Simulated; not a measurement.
Reactions of C2H9NOSn (`C[NH][SnH2][O]C`).

Computed with an electronic-structure code on PBE0-D4/def2-TZVP structures; ΔE is electronic, products minus reactants. CCSD(T)/CBS is the MP2 limit (def2-TZVPP, def2-QZVPP) plus CCSD(T) − MP2 in def2-TZVPP, frozen cores. This one scheme is used for every species, atoms too. Functionals use def2-TZVPP. B3LYP here is the variant with VWN-RPA as its local correlation; programs differ in this. Open shells (•) are unrestricted, without spin–orbit coupling. Spin–orbit coupling would lower the free atoms: a little for C, O; strongly for Sn. def2 core potentials past Kr. For Br, Sn outer-core shells are correlated without core-valence functions, so the limit isn't a true one: a few kJ/mol of doubt a bond, and 10 to 20 or more in all where bonds break to atoms. Scalar relativity is left out up to krypton. Each species was taken in one conformer, which may not be the lowest.

| reaction | PBE-D4 (eV) | CCSD/CBS(def2) (eV) | B3LYP-D4 (eV) | CCSD(T)/CBS(def2) (eV) |
| --- | --- | --- | --- | --- |
| `C[NH][SnH2][O]C` + H–F → `C[O][SnH2][F]` + CH₃NH₂ | -0.71 | -0.65 | -0.74 | -0.62 |
| `C[NH][SnH2][O]C` + SiH₄ → `C[NH][SnH2][SiH3]` + CH₃OH | -0.11 | 0.04 | 0.03 | 0.04 |
| `C[NH][SnH2][O]C` → `C[O][SnH3]` + `C=N` | 1.30 | 1.33 | 1.22 | 1.35 |
| `C[NH][SnH2][O]C` + HBr → `C[O][SnH2][Br]` + CH₃NH₂ | -1.18 | -1.20 | -1.20 | -1.17 |
| `C[NH][SnH2][O]C` → `C[O][SnH]([CH3])[NH2]` | -0.77 | -0.84 | -0.76 | -0.85 |
| `C[NH][SnH2][O]C` → 2 C• + 9 H• + N• + O• + Sn• | 49.83 | 48.59 | 49.09 | 49.32 |
| `C[NH][SnH2][O]C` + `C=O` → `C[NH][SnH2][CH]=O` + CH₃OH | 0.40 | 0.57 | 0.50 | 0.56 |
| `C[NH][SnH2][O]C` + `O[SiH2]N[SiH3]` → `CN([SiH3])[SiH2]O` + `C[NH][SnH2][OH]` | -0.19 | -0.15 | -0.14 | -0.17 |

Largest T1 diagnostic: 0.015, for `C=O`.

Wall-clock times of runs on species here (2 to 14 atoms): PBE0-D4/def2-TZVPP single point (17 runs), 0.15 to 10 s each on 2 to 4 threads, plus one NVIDIA H100 GPU for 3 of the runs; PBE0-D4/def2-TZVP relaxation (17 runs), 0.76 s to 4.6 min each on 2 to 4 threads, plus one NVIDIA H100 GPU for 3 of the runs. They ran on various AMD EPYC and Arm Neoverse processors (where recorded). Some hosts and some GPUs were shared, and the program was a development build.
